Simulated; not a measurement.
Reactions of CH4BNO, SMILES `OB1CN1`.

Gas-phase electronic energies from the program, PBE0-D4/def2-TZVP geometries. CCSD(T)/CBS is the MP2 limit (def2-TZVPP, def2-QZVPP) plus CCSD(T) − MP2 in def2-TZVPP, frozen cores. This one scheme is used for every species, atoms too. Functionals use def2-TZVPP. No spin–orbit coupling; open shells (•) take unrestricted orbitals. Spin–orbit coupling would lower the free atoms: a little for B, C, O. def2 core potentials past Kr. For Br, In outer-core shells are correlated without core-valence functions, so the limit isn't a true one: a few kJ/mol of doubt a bond, and 10 to 20 or more in all where bonds break to atoms. Scalar relativity is left out up to krypton. One conformer a species, not always the lowest.

```csv
reaction,r2SCAN-D4 (kcal/mol),MP2/CBS(def2) (kcal/mol),CCSD(T)/CBS(def2) (kcal/mol)
`OB1CN1` + `[InH3]` → `[InH2][B]1CN1` + H₂O,22.5,17.5,18.5
`OB1CN1` + HBr → `BrB1CN1` + H₂O,8.2,4.3,5.9
`OB1CN1` → B• + C• + 4 H• + N• + O•,769.6,784.3,763.3
`OB1CN1` + H–F → `FB1CN1` + H₂O,-2.6,-1.9,-2.3
`OB1CN1` + `[SiH3]Cl` → `Cl[SiH2]B1CN1` + H₂O,24.9,23.2,22.8
`OB1CN1` + CH₄ → `CB1CN1` + H₂O,24.5,22.0,22.3
`OB1CN1` + H₂ → `B1CN1` + H₂O,20.9,18.5,17.8
```

Largest T1 diagnostic: 0.015, for `[InH2][B]1CN1`.

Wall times of runs on species here (2 to 10 atoms): PBE0-D4/def2-TZVPP single point (14 runs), 0.05 to 3.1 s each; PBE0-D4/def2-TZVP vibrational analysis (14 runs), 0.15 s to 2.4 min each. They ran on 2 to 4 threads of various AMD EPYC, Arm Neoverse and Intel Xeon processors (where recorded). Some hosts were shared, so the times are rough. The program was a development build.
